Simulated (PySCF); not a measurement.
Input for PySCF:
```python
from pyscf import gto, scf, dft

mol = gto.M(
    atom='''
C    -1.785852   -0.113509    0.031210
Te    0.329673    0.016821   -0.004335
H    -2.161481   -0.847544   -0.699403
H    -2.169326   -0.241435    1.056043
H    -2.097054    0.895318   -0.318501
''',
    basis='def2-sv(p)',
    ecp={'Te': 'def2-sv(p)'},
    charge=1,
    spin=0,
    verbose=5,
)

mf = dft.RKS(mol)
mf.xc = 'b3lyp'
mf.kernel()
```

The input forces a closed-shell singlet on CH3Te+. Two Te p orbitals lie close together and share two electrons, so a triplet may well be lower; it wasn't tried here.

What does this singlet run give for the number of basis functions, nuclear repulsion energy, Mulliken (on the basis functions themselves) charges in atom order, HOMO energy?


```yaml
number_of_basis_functions: 46
nuclear_repulsion_energy: 59.6433 Eh
Mulliken (on the basis functions themselves) charges in atom order: C1 -0.52, Te2 0.79, H3 0.24, H4 0.24, H5 0.24
HOMO energy: -12.76 eV
```
